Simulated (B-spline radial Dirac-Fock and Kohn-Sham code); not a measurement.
# Form factor and incoherent scattering function of Md⁸⁵⁺

System: Md⁸⁵⁺, 1s2 2s2 2p6 3s2 3p4.

Level of theory: Dirac-Fock densities; an atomic code on a B-spline grid. f₀ is the Fourier transform of the spherical electron density, S the Waller-Hartree incoherent function, and s = sin θ/λ.

| s (Å⁻¹) | f₀ | S |
| --- | --- | --- |
| 0 | 16.000 | 0.000 |
| 0.04 | 15.999 | 0.002 |
| 0.05 | 15.998 | 0.003 |
| 0.07 | 15.995 | 0.006 |
| 0.08 | 15.994 | 0.007 |
| 0.1 | 15.991 | 0.011 |
| 0.13 | 15.984 | 0.019 |
| 0.16 | 15.976 | 0.029 |
| 0.21 | 15.959 | 0.049 |
| 0.26 | 15.938 | 0.076 |
| 0.33 | 15.900 | 0.122 |
| 0.41 | 15.845 | 0.187 |
| 0.51 | 15.762 | 0.287 |
| 0.65 | 15.617 | 0.459 |
| 0.81 | 15.411 | 0.700 |
| 1.02 | 15.084 | 1.077 |
| 1.29 | 14.580 | 1.641 |
| 1.62 | 13.861 | 2.410 |
| 2.03 | 12.869 | 3.413 |
| 2.55 | 11.558 | 4.646 |
| 3.21 | 9.984 | 6.026 |
| 4.04 | 8.352 | 7.415 |
| 5.07 | 6.926 | 8.719 |

f₀ starts at the number of electrons, 16, and has fallen to half at s ≈ 4.29 Å⁻¹. The sum of ⟨r²⟩ over the electrons is 0.1258 bohr².

Values without a named source are computed, but for edge energies of neutral atoms, which are taken from tables.
